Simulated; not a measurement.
[Co(CO)4]- (CoC4O4⁻). Total charge -1; singlet. Geometry r2SCAN-D4/def2-SVPD.

```csv
atom,x (Å),y (Å),z (Å)
Co1,-0.0002,-0.0014,0.0002
C2,-1.2175,0.9273,0.8659
O3,-2.0249,1.5454,1.4406
C4,0.6305,-1.2641,1.0500
O5,1.0493,-2.1022,1.7474
C6,1.3097,1.0661,-0.4880
O7,2.1784,1.7761,-0.8123
C8,-0.7230,-0.7316,-1.4276
O9,-1.2023,-1.2156,-2.3763
```

The restricted singlet is unstable towards broken spin symmetry in Hartree–Fock (as tested in another run); at PBE-D4/def2-SVPD, PBE-D4/def2-TZVPD, BLYP-D4/def2-TZVPD, r2SCAN-D4/def2-TZVPD and others this wasn't settled.

**Question.** Estimate the orbital energies around the gap (eV) with PBE-D4/def2-SVPD, PBE-D4/def2-TZVPD, BLYP-D4/def2-TZVPD, r2SCAN-D4/def2-TZVPD, CAM-B3LYP-D4/def2-TZVPD.

**Answer.** 
| orbital | PBE-D4/def2-SVPD | PBE-D4/def2-TZVPD | BLYP-D4/def2-TZVPD | r2SCAN-D4/def2-TZVPD | CAM-B3LYP-D4/def2-TZVPD |
| --- | --- | --- | --- | --- | --- |
| HOMO−9 | -6.31 | -6.22 | -6.07 | -6.60 | -9.51 |
| HOMO−8 | -6.31 | -6.22 | -6.07 | -6.60 | -9.51 |
| HOMO−7 | -6.07 | -6.03 | -5.94 | -6.47 | -9.34 |
| HOMO−6 | -6.06 | -6.03 | -5.94 | -6.47 | -9.34 |
| HOMO−5 | -6.06 | -6.03 | -5.94 | -6.47 | -9.34 |
| HOMO−4 | -2.21 | -2.13 | -1.99 | -2.30 | -4.80 |
| HOMO−3 | -2.21 | -2.13 | -1.98 | -2.30 | -4.80 |
| HOMO−2 | -1.09 | -1.03 | -0.88 | -1.16 | -3.27 |
| HOMO−1 | -1.09 | -1.03 | -0.88 | -1.15 | -3.27 |
| HOMO | -1.08 | -1.02 | -0.87 | -1.15 | -3.26 |
| LUMO | 3.20 | 3.05 | 3.02 | 3.42 | 3.80 |
| LUMO+1 | 3.20 | 3.23 | 3.31 | 3.42 | 4.28 |
| LUMO+2 | 3.20 | 3.23 | 3.31 | 3.43 | 4.28 |
| LUMO+3 | 3.24 | 3.23 | 3.31 | 3.49 | 4.28 |
| LUMO+4 | 3.24 | 3.30 | 3.40 | 3.49 | 5.06 |
| LUMO+5 | 3.26 | 3.30 | 3.40 | 3.58 | 5.07 |

Wall time of the runs with 9 atoms in the input: PBE-D4/def2-SVPD single point, 3.8 s; BLYP-D4/def2-TZVPD single point, 7.5 s; PBE-D4/def2-TZVPD single point, 8 s; r2SCAN-D4/def2-TZVPD single point, 11 s; CAM-B3LYP-D4/def2-TZVPD single point, 14 s. They ran on 4 threads of Arm Neoverse V1. Launch command: `dft run in.yaml --threads 4 --pin off --events-out ev --progress --plain --max-ram 4787MiB`. This isn't a like-for-like benchmark. The hosts were shared, so the times are rough. The program was a development build.
